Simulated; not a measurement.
Ionisation ladder of uranium, from U to U11+. Each ion is in the ground configuration listed by NIST, and IE = E(next ion) - E(this ion). All-electron calculation, Dirac Kohn-Sham, PBE, spin-unpolarised, spherical densities, finite nucleus; open shells are shared between the two j in proportion to 2j + 1; Fermi nuclear charge, rms radius 5.8571 fm. Program: a radial shooting solver on a logarithmic mesh with Libxc functionals.

| species | configuration | IE, Delta-SCF (eV) | <r> HOMO (bohr) | IE, NIST (eV) | kind | error (eV) |
|---|---|---|---|---|---|---|
| U | [Rn] 5f3 6d1 7s2 | 5.410 | 3.39 | 6.194 | exp. | -0.784 |
| U+ | [Rn] 5f3 7s2 | 12.228 | 3.70 | 11.6 | exp. | +0.628 |
| U2+ | [Rn] 5f4 | 19.217 | 1.57 | 19.8 | exp. | -0.583 |
| U3+ | [Rn] 5f3 | 32.401 | 1.43 | 37 | exp. | -4.299 |
| U4+ | [Rn] 5f2 | 47.102 | 1.34 | 46 | theory | +1.102 |
| U5+ | [Rn] 5f1 | 63.036 | 1.27 | 62 | semi-emp. | +1.036 |
| U6+ | [Rn] | 93.533 | 1.68 | 89 | theory | +4.533 |
| U7+ | [Hg] 6p5 | 107.29 | 1.64 | 101 | theory | +6.3 |
| U8+ | [Hg] 6p4 | 121.38 | 1.61 | 116 | theory | +5.4 |
| U9+ | [Hg] 6p3 | 135.77 | 1.58 | 129 | theory | +6.9 |
| U10+ | [Hg] 6p2 | 150.43 | 1.56 | 158 | theory | -7.6 |
| U11+ | [Hg] 6p1 | 165.36 | 1.53 | 173 | theory | -7.6 |

Reference values: NIST Atomic Spectra Database (exp. = measured, semi-emp. = semi-empirical, theory = theoretical value adopted there). Errors are taken from the NIST values before rounding. The ionisation energy per charge of the ion left behind rises most, in proportion, at U6+ ([Rn]), from 10.506 to 13.362 eV. Against the entries that are not theoretical the mean signed error is -4.0 % and the largest -12.7 %. Spin polarisation and multiplet splitting are left out, so open shells lie too high by an amount that depends on their filling. Sharing an open shell by 2j + 1 raises it above the true ground level by a part of the spin-orbit splitting, which enters the differences from NIST.

Beside tabulated values, note that spin-unpolarised runs miss the spin-polarisation part of the exchange energy of open shells.

Cost: 13 timed runs behind this took 0.17 to 4 s of wall time each (median 0.2 s), on one thread (processor not recorded).
